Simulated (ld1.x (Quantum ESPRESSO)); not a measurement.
Transferability test, TM potential for mendelevium (Md)

```json
{
  "Element": "Md (Z = 101)",
  "Generator": "ld1.x (Quantum ESPRESSO) 7.5",
  "Type": "norm-conserving Troullier–Martins (Kleinman–Bylander form)",
  "Functional": "PBE",
  "Relativity": "fully relativistic",
  "Frozen core": "[Xe] 4f14 5d10 5f12",
  "Valence charge": "11",
  "Reference configuration": "6s2 6p6 6d1 7s1.5 7p0 (charge +0.5)",
  "Partial waves": "6p (bound): rc 1.55 bohr; 6d (bound): rc 2.30 bohr; 6s (bound): rc 1.45 bohr",
  "Local potential": "the s channel",
  "Core correction": "none"
}
```

Open shells are filled in proportion to 2j + 1 (rel_dist='average').

Occupied shells without a wave of their own: 7s. They enter only through the test configuration that unscreens the potential.

Energies are relative to the spin-unpolarised reference configuration 6s2 6p6 6d1 7s1.5 7p0; without spin polarisation the order of configurations can differ from experiment. Not all tests gave a result: 1 of 7 tests not solved or not reliable. Left out of the table: 6s2 6p6 6d1 7s0 7p1 (solver errors, printed error -3.2 eV).

Question: Give the all-electron excitation energy and the error of the potential for: 6s2 6p6 6d1 7s2 7p0; 6s2 6p6 6d1 7s1 7p0; 6s2 6p6 6d1 7s0 7p0; 6s2 6p6 6d0 7s0 7p0; 6s2 6p5 6d1 7s2 7p0; 6s1 6p6 6d1 7s2 7p0.

Answer:

| valence configuration | charge | ΔE all-electron (eV) | error AE − PS (meV) |
| --- | --- | --- | --- |
| 6s2 6p6 6d1 7s2 7p0 | 0 | -3.162 | +70 |
| 6s2 6p6 6d1 7s1 7p0 | +1 | 4.580 | -83 |
| 6s2 6p6 6d1 7s0 7p0 | +2 | 18.375 | -280 |
| 6s2 6p6 6d0 7s0 7p0 | +3 | 37.350 | -417 |
| 6s2 6p5 6d1 7s2 7p0 | +1 | 32.365 | -99 |
| 6s1 6p6 6d1 7s2 7p0 | +1 | 68.576 | -401 |

These tests converged, but a pseudo level misses the all-electron one widely, so the file describes the atom poorly there or has found another state: 6s2 6p6 6d0 7s0 7p0: empty 7p by 11.7 eV. The 7s level has no wave, so the channel is fitted at the deeper level alone: the likely source of the large errors.

A Bessel basis up to 400 Ry misses an occupied level by 0.04 Ry, so cutoffs and ghosts were not judged.

Timing: the calculation behind this took 3.1 s on one thread (processor not recorded).
